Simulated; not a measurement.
Coupled-cluster diagnostics for the cluster Si₇⁻.

Geometry of the doublet (PBE-D4/def2-SVPD):

```xyz
7

Si   -1.025    0.141    0.494
Si   -1.003    1.725    2.161
Si   -0.146   -0.754   -1.632
Si    1.538    0.015   -0.009
Si    0.902    0.340    2.177
Si   -2.384   -0.766   -1.116
Si    2.118   -0.700   -2.076
```

Correlated methods freeze 35 core orbitals. In CCSD on the charge -1 doublet the largest single amplitude is 0.20, so its Hartree–Fock determinant may place the open shell otherwise than the density functionals do. The structure comes from a short search, and lower isomers may exist.

Geometry of the charge -1 quartet (PBE-D4/def2-SVPD):

```xyz
7

Si   -0.891    0.452   -0.634
Si   -1.660    2.377    0.388
Si    0.555   -1.590   -0.757
Si    1.451    0.676    0.389
Si   -0.371    1.054    1.847
Si   -1.375   -1.379   -1.966
Si    2.291   -1.589    0.733
```

Q: Estimate the CCSD(T) correlation energy, the shares of MP2 and (T), T1 and the reference's ⟨S²⟩ for: charge -1, doublet, own geometry in def2-SVPD; charge -1, quartet, own geometry in def2-SVPD; charge 0, singlet, vertical in def2-SVPD; and the rough time on 4 threads of Arm Neoverse V2 on a shared host.

A: 
| state | basis | correlation (eV) | MP2 share (%) | (T) share (%) | T1 | ⟨S²⟩ (pure) | wall time | remarks |
| --- | --- | --- | --- | --- | --- | --- | --- | --- |
| charge -1, doublet, own geometry | def2-SVPD | -21.115 | 86.0 | 8.5 | 0.064 | 1.42 (0.75) | 78 s | large T1 (0.064), spin-contaminated (⟨S²⟩ 1.42) |
| charge -1, quartet, own geometry | def2-SVPD | -20.623 | 85.5 | 8.3 | 0.059 | 4.10 (3.75) | 81 s | large T1 (0.059), spin-contaminated (⟨S²⟩ 4.10) |
| charge 0, singlet, vertical | def2-SVPD | -21.146 | 89.0 | 8.8 | 0.040 | 0.00 (0.00) | 30 s | large T1 (0.040), restricted SCF unstable |
Customary marks for T1 are 0.02 (closed shells), 0.045 (open shells) and about 0.05 (3d metals). T1 exceeds 0.02 in 3 of 3 rows and 0.045 in 2; the higher it lies, the less the single-reference result can be trusted.
